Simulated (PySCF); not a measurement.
Choosing a molecule for a target property.

Each SMILES stands for a single optimised conformer of the isolated species (atoms past krypton carry core potentials, spin–orbit coupling is left out); the electronic structure was computed with PySCF and density fitting.

Dipoles, sizes and rotational constants follow the conformer. The torsions of the flexible species, by atom-mapped SMILES:
- `[Cl:1][CH2:2][GeH:3]([GeH3:4])[GeH3:5]`: Cl1–C2–Ge3–Ge4 -60°

Question: Wanted: lowest singlet excitation below 5.8 eV (TDDFT CAM-B3LYP/def2-SVPD) and HOMO energy above -8.9 eV (CAM-B3LYP/def2-SVPD), at PBE0-D3(BJ)/def2-SVP geometries. Which candidate meets both?
A. `[O+]#[C-]->[Ag][N]=C=S`
B. `Cl[CH2][GeH]([GeH3])[GeH3]`
C. `[N]#[W]([OH])([OH])[OH]`
D. `[Be]([NH2])[CH3]`

Answer: A. Computed values:
```
                   species  lowest singlet excitation  HOMO energy
    [O+]#[C-]->[Ag][N]=C=S                    3.44 eV     -7.49 eV
   [N]#[W]([OH])([OH])[OH]                    5.42 eV     -9.86 eV
          [Be]([NH2])[CH3]                    6.13 eV     -8.74 eV
Cl[CH2][GeH]([GeH3])[GeH3]                    6.56 eV     -8.97 eV
```

Question: Wanted: static isotropic polarisability below 50 au (CAM-B3LYP/def2-SVPD) and HOMO–LUMO gap above 7 eV (CAM-B3LYP/def2-SVPD), at PBE0-D3(BJ)/def2-SVP geometries. Which candidate meets both?
A. `[N]#[W]([OH])([OH])[OH]`
B. `[Be]([NH2])[CH3]`
C. `Cl[CH2][GeH]([GeH3])[GeH3]`
D. `[O+]#[C-]->[Ag][N]=C=S`

Answer: B. Computed values:
```csv
species,static isotropic polarisability,HOMO–LUMO gap
[Be]([NH2])[CH3],37.9 au,9.58 eV
[N]#[W]([OH])([OH])[OH],56.0 au,9.87 eV
[O+]#[C-]->[Ag][N]=C=S,93.4 au,5.49 eV
Cl[CH2][GeH]([GeH3])[GeH3],126.9 au,9.38 eV
```

Time and hardware: 4 timed runs behind this (TDDFT CAM-B3LYP/def2-SVPD; inputs of 6 to 14 atoms) needed 4.4 s to 2.4 min of wall time each, on one thread (processor not recorded).
